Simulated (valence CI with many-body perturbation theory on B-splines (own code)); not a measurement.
## Md XXXVII: electric-dipole lines

Computed by relativistic CI+MBPT: five valence electrons over a frozen Dirac-Fock core [Kr] 4d10 4f14, radial functions for each j: 11 s, 11 p, 10 d, 8 f, 5 g, 2 h, with the one-electron correlation potential Σ1 (screened to all orders), the two-electron term Σ2, the three-electron term Σ3, Breit, model QED; selected single and double excitations, second order for the rest, scaled by the run's own slope (own B-spline code, finite nucleus).

The last digits are not significant, and no measured levels were compared; by estimate large intervals hold to a few tenths of a per cent, small ones and those within an open d or f shell to about a per cent. Among the levels kept, up to 260 cm⁻¹ of a level comes from second order outside the variational space, and about a tenth of that is noise between levels of different J, which matters for small intervals. The list stops below the first excitations out of the core.

Lines 1 to 17 of 17 in falling wavelength, among levels below 255.89 eV, chosen from the strongest by gf and those to the six lowest levels. Wavelengths and rates use the calculated energies. Electric multipoles are in the length gauge, E1 and E2 with the static RPA response of the core. Weak lines are less certain than strong ones. Lines between different terms over intervals too small for the method are left out, as are lines whose strength nearly cancels. The highest levels of a list are the least certain.

Levels are named by their leading jj configuration (3d3/2^4 stands for four electrons in 3d with j = 3/2), which in mixed levels can hold well under half, so a name can repeat and another be missing.

```
λ vac (nm)                       Upper                       Lower   A (s⁻¹)  log gf  Branch %
     509.0  (5s^2 5p1/2 5p3/2^2) J=1/2  (5s^2 5p1/2^2 5d3/2) J=3/2  2.13e+02   -5.78       0.0
     473.5  (5s^2 5p1/2^2 5d3/2) J=3/2  (5s^2 5p1/2 5p3/2^2) J=5/2  2.38e+03   -4.50       0.0
     192.0  (5s^2 5p1/2^2 5d3/2) J=3/2  (5s^2 5p1/2 5p3/2^2) J=3/2  5.64e+02   -5.90       0.0
     40.36  (5s^2 5p1/2^2 5d5/2) J=5/2  (5s^2 5p1/2 5p3/2^2) J=5/2  3.55e+06   -3.28       0.0
     35.88  (5s^2 5p1/2^2 5d5/2) J=5/2  (5s^2 5p1/2 5p3/2^2) J=3/2  2.96e+06   -3.47       0.0
     14.92  (5s 5p1/2^2 5p3/2^2) J=5/2  (5s^2 5p1/2 5p3/2^2) J=5/2  1.12e+10   -0.65       3.8
     14.26  (5s 5p1/2^2 5p3/2^2) J=5/2  (5s^2 5p1/2 5p3/2^2) J=3/2  1.56e+10   -0.55       5.2
     13.95  (5s 5p1/2^2 5p3/2^2) J=1/2  (5s^2 5p1/2 5p3/2^2) J=1/2  3.49e+10   -0.69       5.7
     13.80  (5s 5p1/2^2 5p3/2^2) J=3/2  (5s^2 5p1/2 5p3/2^2) J=1/2  2.07e+07   -3.63       0.0
     13.07  (5s 5p1/2^2 5p3/2^2) J=3/2  (5s^2 5p1/2 5p3/2^2) J=5/2  4.16e+10   -0.37       3.4
     12.68  (5s 5p1/2^2 5p3/2^2) J=1/2  (5s^2 5p1/2 5p3/2^2) J=3/2  1.35e+08   -3.19       0.0
     12.56  (5s 5p1/2^2 5p3/2^2) J=3/2  (5s^2 5p1/2 5p3/2^2) J=3/2  1.29e+10   -0.91       1.0
     9.314  (5s^2 5p1/2^2 5d3/2) J=3/2  (5s^2 5p1/2^2 5p3/2) J=3/2  3.35e+10   -0.76     100.0
     7.691  (5s^2 5p1/2^2 5d5/2) J=5/2  (5s^2 5p1/2^2 5p3/2) J=3/2  4.01e+11    0.33     100.0
     5.805  (5s 5p1/2^2 5p3/2^2) J=5/2  (5s^2 5p1/2^2 5p3/2) J=3/2  2.71e+11   -0.09      91.0
     5.525  (5s 5p1/2^2 5p3/2^2) J=1/2  (5s^2 5p1/2^2 5p3/2) J=3/2  5.74e+11   -0.28      94.2
     5.501  (5s 5p1/2^2 5p3/2^2) J=3/2  (5s^2 5p1/2^2 5p3/2) J=3/2  1.18e+12    0.33      95.6
```

Run time: the calculation behind this needed 2.4 min of wall time on one thread of Arm Neoverse V1. The host was shared with other jobs.
